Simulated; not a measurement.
Values are calculated unless marked as measured or tabulated.
The americium ion Am33+, 62 electrons, occupied as [Kr] 4d10 4f14 5s2.

Level of theory: scalar-relativistic Kohn-Sham, PBE, spin-unpolarised, spherical densities, finite nucleus; Fermi nuclear charge, rms radius 5.9048 fm (a radial shooting solver on a logarithmic mesh with Libxc functionals).

Energy parts (eV):
total: -812598.08
kinetic: 969895.83
electron-nucleus: -2004927.47
Hartree: 234971.45
exchange-correlation: -12537.89

Orbitals (lengths in bohr, moments of r in powers of bohr; r(max) is where P^2 peaks):
orbital,occ.,eigenvalue (eV),r(max)
1s,2,-126429.6,0.007663
2s,2,-24755.34,0.04595
2p,6,-20525.71,0.03961
3s,2,-7044.321,0.1302
3p,6,-5877.243,0.1337
3d,10,-4914.695,0.1094
4s,2,-2525.450,0.2883
4p,6,-2139.763,0.3089
4d,10,-1770.168,0.3104
4f,14,-1388.328,0.2655
5s,2,-1219.771,0.5691

The highest occupied level is 5s at -1219.8 eV. For comparison, the ionisation energy in NIST's Atomic Spectra Database is 1240 eV (theoretical). In exact Kohn-Sham theory the highest level is minus the ionisation energy; the functional's error, spin-orbit coupling or QED terms that a run lacks, the filling of open shells and the uncertainty of a tabulated value can all part the two. Summed over all electrons, <r^2> = 5.017 bohr^2, which gives a Langevin (diamagnetic) susceptibility term of -3.97 x 10^-6 cm^3/mol. The density falls to 0.001 e/bohr^3 at r = 1.24 bohr. The electron density at the nucleus is 8.757e+06 e/bohr^3 (large components only).

Beside tabulated values, note that scalar-relativistic runs lack spin-orbit coupling.

Timing: the calculation behind this took 0.11 s of wall time on one thread (processor not recorded).
